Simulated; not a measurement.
Bonds to the group Y in football cage [(HSn)11(YSn)O14(OH)6]2+, six-coordinate site. Isolated molecules, 0 K electronic values unless said otherwise. Each species was relaxed from one start; no search for lower structures was made at this level. In the def2 sets, heavy atoms carry core potentials. Strings in code marks are SMILES.

The LUMO from two functionals at the same geometries (PBE-D3(BJ)/def2-SVP), both: PBE-D3(BJ)/def2-SVP and CAM-B3LYP-D3(BJ)/def2-SVP.

```tsv
species	CAM-B3LYP-D3(BJ)/def2-SVP (eV)
Y = isopropyl (football cage [(HSn)11(isopropylSn)O14(OH)6]2+, six-coordinate site)	-6.40
Y = n-butyl (football cage [(HSn)11(n-butylSn)O14(OH)6]2+, six-coordinate site)	-6.39
Y = tert-butyl	-6.38
Y = vinyl (football cage [(HSn)11(vinylSn)O14(OH)6]2+, six-coordinate site)	-6.44
Y = benzyl	-6.33
Y = trifluoromethyl (football cage [(HSn)11(trifluoromethylSn)O14(OH)6]2+, six-coordinate site)	-6.63
```

What does PBE-D3(BJ)/def2-SVP give for each?


- Y = isopropyl (football cage [(HSn)11(isopropylSn)O14(OH)6]2+, six-coordinate site): -8.19
- Y = n-butyl (football cage [(HSn)11(n-butylSn)O14(OH)6]2+, six-coordinate site): -8.18
- Y = tert-butyl: -8.16
- Y = vinyl (football cage [(HSn)11(vinylSn)O14(OH)6]2+, six-coordinate site): -8.25
- Y = benzyl: -8.13
- Y = trifluoromethyl (football cage [(HSn)11(trifluoromethylSn)O14(OH)6]2+, six-coordinate site): -8.40
Over these rows, drawn at random from the members with no instability flagged (it was tested for open shells, ions and some series alone), PBE minus CAM-B3LYP-D3(BJ): mean -1.79 eV, from -1.80 eV to -1.77 eV.
